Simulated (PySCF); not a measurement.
## Property card for `FCC[AsH2]`

Compound: C2H6AsF.
SMILES with atom numbers: `[F:1][CH2:2][CH2:3][AsH2:4]` (hydrogens: H5, H6 on C2; H7, H8 on C3; H9, H10 on As4)

Structure used (PBE0-D3(BJ)/def2-SVP), in Å, numbered top down from 1:
```
atom  x, y, z in Å
F1    -0.8703   -1.3968    0.7358
C2    -1.0279   -0.4309   -0.2260
C3    -0.2102    0.7955    0.0994
As4    1.7481    0.5347    0.2481
H5    -2.1022   -0.1757   -0.2790
H6    -0.7280   -0.8555   -1.2005
H7    -0.5425    1.2282    1.0567
H8    -0.3762    1.5641   -0.6719
H9     1.6436   -0.7489    1.0599
H10    1.8776   -0.2362   -1.0648
```

**PBE0-D3(BJ)/def2-SVP geometry optimisation, gas phase (PySCF)**

```yaml
Point_group: C1
Rotational_constants_A_B_C: 11.365, 2.124, 1.913 GHz
```

wB97X-D/def2-SVPD ground state, ΔSCF and vertical TDDFT (core frozen in the response) (PySCF):

```yaml
Dipole_moment: 1.88 D
HOMO_energy: -9.19 eV
LUMO_energy: 1.91 eV
HOMO–LUMO_gap: 11.10 eV
Lowest_singlet_excitation: 6.60 eV (188 nm, f = 0.074)
Strongest_line_among_the_10_lowest_singlet_transitions: S10 at 9.27 eV (134 nm, f = 0.244)
Lowest_triplet_excitation_Tamm–Dancoff: 5.65 eV
Static_isotropic_polarisability: 59.0 au
Vertical_ionisation_energy: 9.70 eV
Electronic_spatial_extent_⟨r²⟩_about_the_centre_of_nuclear_charge: 593 bohr²
```

**HF/pcSseg-2 ground state and GIAO shieldings, non-relativistic (PySCF)**

```yaml
13C_chemical_shifts_computed_TMS_as_zero_by_class: 78.9 (C2), 19.7 (C3) ppm
1H_chemical_shifts_computed_TMS_as_zero_by_class: 4.19 (H5/H6), 3.20 (H9/H10), 1.25 (H7/H8) ppm
Isotropic_shieldings_of_nuclei_other_than_C_and_H_by_class: 442 (F1), 1787 (As4) ppm
```

B3LYP/pcJ-1 As:pcSseg-1 indirect spin-spin coupling, non-relativistic, gas phase; spin–dipole term left out for some pairs (PySCF):

```yaml
Largest_of_the_computed_one-bond_spin–spin_couplings_means_over_like_bonds: 19F–13C -235.2 (F1–C2), 13C–1H +153.8 (C2–H5 and 1 like it), 13C–1H +137.6 (C3–H7 and 1 like it), 13C–13C +39.9 (C2–C3) Hz
```

delta-SCF UKS SCAN, pcX-2 on the ionised atom, pcseg-1 elsewhere, spin-free X2C (PySCF):

```yaml
Core_binding_energies: C1s 290.9 (C3), C1s 293.2 (C2), F1s 692.5 (F1) eV
```

Monoisotopic mass from the formula: 123.9669 u.

The dipole equals about 6.3 × 10⁻³⁰ C·m (1 D = 3.33564 × 10⁻³⁰ C·m). The vertical singlet–triplet gap S1 − T1 is 0.95 eV (TDDFT singlet less Tamm–Dancoff triplet; S1: HOMO→LUMO, weight 0.90; T1: HOMO→LUMO, weight 0.72). No computed singlet falls in the visible range (750 to 380 nm, 1.65 to 3.26 eV); S1 lies 3.34 eV above its blue end. A dipole of 1.88 D is allowed in C1, and pure rotational transitions are dipole-allowed. The largest Löwdin shares of the HOMO are 0.65 on As4, 0.11 on C3, 0.08 on H9 and 0.07 on H10. The ΔSCF ionisation energy exceeds −ε(HOMO) by 0.51 eV with wB97X-D.

 The calculation (core ionisation apart) is non-relativistic and has no spin–orbit coupling, an omission that weighs most on arsenic. Atoms bound to As lack the heavy atom's spin–orbit term in their shielding, so their NMR values are less reliable. NMR classes are plain means over equivalent atoms (diastereotopic ones count apart unless rotation or inversion swaps them), as if these changed places fast; in this geometry the members of some classes differ.

For the TDDFT job (wB97X-D/def2-SVPD), rough CPU time on one thread of a shared machine: about 23 s.

One conformer stands for the species.

One-bond C–F couplings are unscaled; at this level they come out some 30 % too large in size.

Run times: 5 timed runs behind this (inputs of 10 atoms) took 13 to 24 s of wall time each (median 15 s), on one thread (processor not recorded). Among them: HF/pcSseg-2 NMR shielding, 13 s; PBE0-D3(BJ)/def2-SVP geometry optimisation, 15 s; TDDFT wB97X-D/def2-SVPD, 24 s. Each time covers all that its run computed.
